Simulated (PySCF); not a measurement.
Structure problem from calculated spectra and properties.

Formula: C7H9FO2.

* 1H NMR: chemical shifts (computed TMS as zero) by class: 5.63 (1 H), 5.62 (1 H), 5.03 (2 H), 1.90 (2 H), 1.21 (3 H) ppm [GIAO PBE0/pcSseg-1]
* Dipole: 1.05 D [PBE0/pcSseg-1]
* NMR, other nuclei: isotropic shieldings of nuclei other than C and H, by class: 214 (1 O), 218 (1 O), 416 (1 F) ppm [GIAO PBE0/pcSseg-1]
* 13C NMR: chemical shifts (computed TMS as zero) by class: 151.9 (1 C), 136.2 (1 C), 135.5 (1 C), 133.6 (1 C), 84.9 (1 C), 28.4 (1 C), 16.6 (1 C) ppm [GIAO PBE0/pcSseg-1]
* Rotational structure: rotational constants A, B, C: 1.770, 1.273, 0.817 GHz [GFN2-xTB]

Gas-phase values; electronic properties from PySCF, density fitting. Levels stand in brackets. Geometry: GFN2-xTB, one conformer, isolated molecule. NMR classes are plain means over equivalent atoms (diastereotopic ones count apart unless rotation or inversion swaps them), as if these changed places fast.

Question: What is the compound? Reason from the data.

Answer: Numbering: `[CH3:1][CH2:2][C:3]1=[C:4]([CH2:5][F:6])[O:7][CH:8]=[CH:9][O:10]1`. Its formula, C7H9FO2, gives 3 degrees of unsaturation: 1 ring and 2 π bonds in the structure found. 7 carbons fall into 7 classes; from least to most shielded: vinylic carbon bearing oxygen [C3] (151.9 ppm), vinylic carbon bearing oxygen [C4] (136.2 ppm), vinylic carbon bearing oxygen [C8] (135.5 ppm), vinylic carbon bearing oxygen [C9] (133.6 ppm), sp3 C–F carbon [C5] (84.9 ppm), allylic carbon [C2] (28.4 ppm), methyl carbon [C1] (16.6 ppm). Hydrogen classes from least to most shielded: 1 H on a vinylic carbon bearing oxygen, C8 (5.63 ppm), 1 H on a vinylic carbon bearing oxygen, C9 (5.62 ppm), 2 H on an sp3 C–F carbon, C5 (5.03 ppm), 2 H on an allylic carbon, C2 (1.90 ppm), 3 H on a methyl carbon, C1 (1.21 ppm). The other shieldings belong to: 214 ppm, cyclic ether oxygen [O10]; 218 ppm, cyclic ether oxygen [O7]; 416 ppm, alkyl fluorine [F6]. The optimised geometry has point group C1 and is an asymmetric top. Structure: `CCC1=C(CF)OC=CO1`. Computed isomers that give other values at the same levels: `C[C@H]1C=COC(OCF)=C1` (13C chemical shifts (computed TMS as zero) by class: 160.5 (1 C), 145.1 (1 C), 115.8 (1 C), 103.6 (1 C), 84.1 (1 C), 31.8 (1 C), 30.0 (1 C) ppm); `CC=C=C[C@@H](F)OC(C)=O` (13C chemical shifts (computed TMS as zero) by class: 219.1 (1 C), 174.4 (1 C), 106.7 (1 C), 96.4 (1 C), 93.6 (1 C), 23.3 (1 C), 17.7 (1 C) ppm); `COC(=O)CC#C[C@H](C)F` (13C chemical shifts (computed TMS as zero) by class: 174.0 (1 C), 90.0 (1 C), 88.9 (1 C), 81.8 (1 C), 54.3 (1 C), 29.4 (1 C), 25.8 (1 C) ppm). The assignments are read from this structure; whether some other isomer fits the data as well wasn't checked.

The values belong to the conformer `[CH3:1][CH2:2][C:3]1=[C:4]([CH2:5][F:6])[O:7][CH:8]=[CH:9][O:10]1`: C1–C2–C3–C4 96°, C3–C4–C5–F6 -58°.

Time and hardware: 4 timed runs behind this (PBE0/pcSseg-1 NMR shielding; inputs of 19 atoms) took 39 to 50 s of wall time each, on one thread of Intel Xeon Platinum 8259CL (where recorded). Some hosts were shared, so the times are rough.
